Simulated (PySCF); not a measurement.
H₃BN, charge +1, singlet, at a GFN2-xTB geometry. Base run: R2SCAN/def2-SV(P) (PySCF).

PySCF was given this input:
```python
from pyscf import gto, scf, dft

mol = gto.Mole()
mol.atom = '''
    B     0.72191147   -0.07271956    0.28604142
    N    -0.47574358    0.04792259   -0.18850285
    H     1.78645177   -0.17995280    0.70784191
    H    -0.95409398    0.93158201   -0.39777808
    H    -1.11171008   -0.72348951   -0.42075099
'''
mol.basis = 'def2-sv(p)'
mol.charge = 1
mol.verbose = 4
mol.build()

mf = dft.RKS(mol)
mf.xc = 'r2scan'
mf.kernel()
```

Each row names what was changed in the base input (with any setting that the change needs).

```tsv
change	ΔE vs base (eV)	<S^2>	SCF cycles	outcome
base	0.00	0.000	8	converged
charge = 2; multiplicity = 2; reference = restricted open-shell	…	0.750	35	converged
charge = 2; multiplicity = 2	20.16	0.754	11	converged
charge = 1; multiplicity = 5	13.21	6.006	9	converged
charge = 2; multiplicity = 4	…	…	9	converged
charge = 3; multiplicity = 1	-	-	50	not converged
charge = 1; multiplicity = 3; reference = restricted open-shell	-	-	50	not converged
charge = 1; multiplicity = 3	5.44	2.011	10	converged
reference = unrestricted	0.00	0.000	9	converged
charge = 0; multiplicity = 2	-6.43	0.759	10	converged
```

Question: Fill in the missing entries.

Answer: 
- charge = 2; multiplicity = 2; reference = restricted open-shell, ΔE vs base (eV): 20.23
- charge = 2; multiplicity = 4, ΔE vs base (eV): 27.13
- charge = 2; multiplicity = 4, <S^2>: 3.754

Open shells are given as the SCF converged; they aren't shown to be the lowest states, and a large step between rows can be another state.

All states are at the same geometry, so the differences are vertical. Another spin state of an ion may lie lower. Anions depend strongly on diffuse functions, and one that lies above the neutral species isn't bound at this level. A row whose <S^2> is well above S(S+1) is a mixture of spin states.
